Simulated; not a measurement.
One change: `[NH2][Sn]([NH2])([NH2])[F]` becomes `[NH2][Sn]([NH2])([F])[F]`.

PBE0-D4/def2-TZVP geometries, multiplicity 1. Each molecule was computed in one conformer, which needn't be the lowest.

Elements past krypton have def2 core potentials.

```csv
property,`[NH2][Sn]([NH2])([NH2])[F]`
size of the dipole moment (PBE/def2-TZVPP) / D,0.55
HOMO–LUMO gap (PBE/def2-TZVPP) / eV,4.60
size of the dipole moment (B3LYP/def2-TZVPP) / D,0.52
size of the dipole moment (ωB97M-V/def2-TZVPP) / D,0.45
HOMO energy (PBE0/def2-TZVPP) / eV,-7.78
LUMO energy (PBE0/def2-TZVPP) / eV,-0.75
```

(1) What does the change do to each property? (Best estimate.)

## Answers

(1) Computed: 
| property | `[NH2][Sn]([NH2])([F])[F]` | shift |
| --- | --- | --- |
| size of the dipole moment (PBE/def2-TZVPP) / D | 2.46 | 1.91 |
| HOMO–LUMO gap (PBE/def2-TZVPP) / eV | 4.38 | -0.22 |
| size of the dipole moment (B3LYP/def2-TZVPP) / D | 2.50 | 1.98 |
| size of the dipole moment (ωB97M-V/def2-TZVPP) / D | 2.43 | 1.98 |
| HOMO energy (PBE0/def2-TZVPP) / eV | -8.34 | -0.56 |
| LUMO energy (PBE0/def2-TZVPP) / eV | -1.46 | -0.71 |

With PBE0 the HOMO falls by 0.56 eV and the LUMO falls by 0.71 eV, so the gap narrows by about 0.15 eV. PBE moves the HOMO by -0.53 eV and ωB97M-V by -0.55 eV. The zero-point energy changes by -61.2 kJ/mol with -6 modes. Dipoles are sizes alone; their direction can turn.

B3LYP here is the variant with VWN-RPA as its local correlation; programs differ in this.

Wall-clock times of runs on species here (9 to 11 atoms): PBE0-D4/def2-TZVPP single point (2 runs), 2.6 to 2.7 s each; B97M-V/def2-TZVPP single point (2 runs), 8 s each; wB97M-V/def2-TZVPP single point (2 runs), 10 to 11 s each; PBE0-D4/def2-TZVP relaxation (2 runs), 22 to 26 s each; PBE0-D4/def2-TZVP vibrational analysis (2 runs), 2.2 to 2.3 min each. They ran on 4 threads of Arm Neoverse V1 or Arm Neoverse V2. The hosts were shared, and the program was a development build.
